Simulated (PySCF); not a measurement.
F4S, charge +1, doublet, geometry from GFN2-xTB (a state made from the parent by changing its charge; the spin is typed, not shown lowest); DF-MP2/cc-pVDZ in PySCF.

Starting point, a job that works:

Input for PySCF:
```python
from pyscf import gto, scf, mp

mol = gto.M(
    atom='''
F    -0.163976    1.404868   -0.234670
S    -0.170596   -0.136410    0.169863
F    -1.305346   -0.571063   -0.972058
F     0.701655    0.088347    1.573154
F     1.070949   -0.679645   -0.668404
''',
    basis='cc-pvdz',
    charge=1,
    spin=1,
    verbose=4,
)

mf = scf.UHF(mol)
mf = mf.density_fit(auxbasis='def2-universal-jkfit')
mf.kernel()

pt = mp.MP2(mf, frozen=9)
pt.kernel()
print('E(MP2) = %.10f' % pt.e_tot)
```

It converges to -795.62214 Eh.

Edit:
```diff
-pt = mp.MP2(mf, frozen=9)
+pt = mp.MP2(mf, frozen=[1, 2, 3, 4, 5, 6, 7, 8, 9])
 pt.kernel()
```

Q: Predict the outcome of the edited job.

A: The frozen orbitals were listed from 1, but PySCF counts from 0. The run ends without an error, but with the wrong result: -795.56857 Eh against -795.62214 Eh for the correct input (33.61 kcal/mol). Signs: MP2 correlation energy -0.8431 Eh in place of -0.8967 Eh.

Edit:
```diff
-pt = mp.MP2(mf, frozen=9)
-pt.kernel()
+pt = mp.MP2(mf)
+pt.kernel(9)
 print('E(MP2) = %.10f' % pt.e_tot)
```

Q: What does the program do after this edit?

A: The core count was passed to kernel() in place of the constructor. The run ends without an error, but with the wrong result: -795.63811 Eh against -795.62214 Eh for the correct input (-10.02 kcal/mol). Signs: MP2 correlation energy -0.9126 Eh in place of -0.8967 Eh.

Edit:
```diff
 pt.kernel()
-print('E(MP2) = %.10f' % pt.e_tot)
+print('E(MP2) = %.10f' % pt.e_corr)
```

Q: Predict the outcome of the edited job.

A: pt.e_corr was printed as the total energy. The run ends without an error and prints the correlation energy, -0.89666 Eh, under the name of the total, which is -795.62214 Eh.

Edit:
```diff
-pt = mp.MP2(mf, frozen=9)
+pt = mp.MP2(mf)
 pt.kernel()
+pt.frozen = 9
 print('E(MP2) = %.10f' % pt.e_tot)
```

Q: Predict the outcome of the edited job.

A: frozen was set behind kernel(). The run ends without an error, but with the wrong result: -795.63811 Eh against -795.62214 Eh for the correct input (-10.02 kcal/mol). Signs: MP2 correlation energy -0.9126 Eh in place of -0.8967 Eh.
